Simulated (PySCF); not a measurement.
Intended: As₂, charge -1, doublet, at a GFN2-xTB geometry (a state made from the parent by changing its charge; the spin is typed, not shown lowest) (in this run its highest filled SCF level lies above zero, so its values depend strongly on the basis, on diffuse functions most of all), MN15/cc-pVTZ (PySCF).

PySCF was given this input:
```python
from pyscf import gto, scf, dft

mol = gto.Mole()
mol.atom = '''
    As   -0.00000000   -0.00000000   -1.07788890
    As    0.00000000    0.00000000    1.07788890
'''
mol.basis = 'cc-pvtz'
mol.charge = -1
mol.spin = 1
mol.verbose = 3
mol.build()

mf = dft.UKS(mol)
mf.xc = 'mn15'
mf.grids.level = 0
mf.kernel()
```

It wrote (shortened):

```
converged SCF energy = -4472.49163221261  <S^2> = 0.75484221  2S+1 = 2.0048364
```

Q: Find the mistake and give the fix.

A: grids.level = 0 is too coarse. The run ends without an error, but with the wrong result: -4472.49163 Eh against -4472.49882 Eh for the correct input (4.51 kcal/mol). Mend: leave the default.
```diff
 mf.xc = 'mn15'
-mf.grids.level = 0
 mf.kernel()
```
